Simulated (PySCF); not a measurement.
A species of formula C2H7F3OSi2 has this rotational fingerprint, computed with PySCF 2.14.0, PBE0-D3(BJ)/def2-SVP geometry optimisation, gas phase:

* Rotational constants: A = 1825, B = 1040, C = 785.8 MHz
* Dipole components: |μa| = 0.74 D, |μb| = 1.83 D, |μc| = 0.25 D
* Inertial defect: -119.72 u·Å²
* κ: -0.51

Question: Which structure is it? (One computed conformer of each.)
A. `[F:1][C:2]([F:3])([F:4])[CH2:5][SiH2:6][O:7][SiH3:8]` with C2–C5–Si6–O7 -178°, C5–Si6–O7–Si8 -178°
B. `[OH:1][SiH2:2][C@@H:3]([SiH3:4])[C:5]([F:6])([F:7])[F:8]` with H–O1–Si2–C3 -168°, O1–Si2–C3–Si4 30°
C. `[CH3:1][Si@@H:2]([O:3][SiH3:4])[C:5]([F:6])([F:7])[F:8]` with C1–Si2–O3–Si4 164°
D. `[F:1][C:2]([F:3])([F:4])[O:5][CH:6]([SiH3:7])[SiH3:8]` with C2–O5–C6–Si7 117°
E. `[CH3:1][O:2][Si@@H:3]([SiH3:4])[C:5]([F:6])([F:7])[F:8]` with C1–O2–Si3–Si4 177°

Answer: C. It is C[Si@@H](O[SiH3])C(F)(F)F, an asymmetric top, point group C1. The candidates at the same level (rigid rotor, commonest isotopes):

| SMILES | A (MHz) | B (MHz) | C (MHz) | μa (D) | μb (D) | μc (D) | Δ (u·Å²) | point group | rotor |
| --- | --- | --- | --- | --- | --- | --- | --- | --- | --- |
| FC(F)(F)OC([SiH3])[SiH3] | 1878 | 961.3 | 735.7 | 1.70 | 0.00 | 0.79 | -107.90 | Cs | asymmetric top |
| O[SiH2][C@@H]([SiH3])C(F)(F)F | 1906 | 1090 | 809.0 | 2.67 | 0.72 | 0.23 | -104.12 | C1 | asymmetric top |
| FC(F)(F)C[SiH2]O[SiH3] | 4239 | 494.8 | 487.3 | 2.05 | 0.60 | 0.06 | -103.48 | near Cs | – |
| CO[Si@@H]([SiH3])C(F)(F)F | 1437 | 1212 | 779.4 | 0.84 | 1.50 | 0.76 | -120.43 | C1 | asymmetric top |
| C[Si@@H](O[SiH3])C(F)(F)F | 1825 | 1040 | 785.8 | 0.74 | 1.83 | 0.25 | -119.72 | C1 | asymmetric top |

`FC(F)(F)OC([SiH3])[SiH3]` has B 8 % too low; `CO[Si@@H]([SiH3])C(F)(F)F` has A 21 % too low; `O[SiH2][C@@H]([SiH3])C(F)(F)F` has B 5 % too high; `FC(F)(F)C[SiH2]O[SiH3]` has A 132 % too high. No structure here is proved a minimum.

Cost: 5 timed runs behind this (PBE0-D3(BJ)/def2-SVP geometry optimisation; inputs of 15 atoms) took 75 s to 5.1 min of wall time each (median 3.4 min), on one thread of Arm Neoverse N1 or Arm Neoverse V2. The hosts were shared with other jobs, which can slow a run.
